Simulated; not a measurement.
Reactions of C2H4BFO, SMILES `BC=C(O)F`.

Isolated molecules relaxed with PBE0-D4/def2-TZVP; ΔE leaves out vibrations. CCSD(T)/CBS is the MP2 limit (def2-TZVPP, def2-QZVPP) plus CCSD(T) − MP2 in def2-TZVPP, frozen cores. This one scheme is used for every species, atoms too. Double bonds are as drawn, so ΔE can hold a change between cis and trans. Functionals use def2-TZVPP. B3LYP here is the variant with VWN-RPA as its local correlation; programs differ in this. No spin–orbit coupling; open shells (•) take unrestricted orbitals. Spin–orbit coupling would lower the free atoms: a little for B, C, F, O. def2 core potentials past Kr. For Br, Sn outer-core shells are correlated without core-valence functions, so the limit isn't a true one: a few kJ/mol of doubt a bond, and 10 to 20 or more in all where bonds break to atoms. Scalar relativity is left out up to krypton. One conformer a species, not always the lowest.

```tsv
reaction	CCSD(T)/CBS(def2) (eV)
`B/C=C(/O)F` + `CCN` → `BNCC` + `C=C(O)F`	-1.09
`B/C=C(/O)F` + `[OH][SnH2][F]` → `[BH2][SnH]([OH])[F]` + `C=C(O)F`	?
`B/C=C(/O)F` + CH₄ → `B/C=C(\C)O` + H–F	-0.28
`B/C=C(/O)F` → B• + 2 C• + F• + 4 H• + O•	37.31
`B/C=C(/O)F` → `CC1(F)BO1`	-0.68
`B/C=C(/O)F` + HBr → `O/C(F)=C\Br` + BH₃	1.22
`B/C=C(/O)F` + HCl → `B/C=C(\F)Cl` + H₂O	0.31
`B/C=C(/O)F` + NH₃ → `N/C=C(\O)F` + BH₃	?
`B/C=C(/O)F` + `COC(O)S` → `BSC(O)OC` + `C=C(O)F`	-0.60
`B/C=C(/O)F` + `C[SiH2]O` → `BO[SiH2]C` + `C=C(O)F`	?
```

**Question.** Fill in the missing values. (An estimate is asked.)

**Answer.** The calculation gave: `B/C=C(/O)F` + `[OH][SnH2][F]` → `[BH2][SnH]([OH])[F]` + `C=C(O)F`: +0.59 eV; `B/C=C(/O)F` + NH₃ → `N/C=C(\O)F` + BH₃: +1.38 eV; `B/C=C(/O)F` + `C[SiH2]O` → `BO[SiH2]C` + `C=C(O)F`: -0.92 eV.

Largest T1 diagnostic: 0.015, for `CC1(F)BO1`.

Wall-clock times of runs on species here (2 to 13 atoms): PBE0-D4/def2-TZVPP single point (22 runs), 0.15 to 11 s each on 2 to 4 threads, plus one NVIDIA H100 GPU for one of the runs; PBE0-D4/def2-TZVP vibrational analysis (18 runs), 0.8 s to 5.3 min each on 2 to 4 threads. They ran on various AMD EPYC, Arm Neoverse and Intel Xeon processors (where recorded). Some hosts and some GPUs were shared, and the program was a development build.
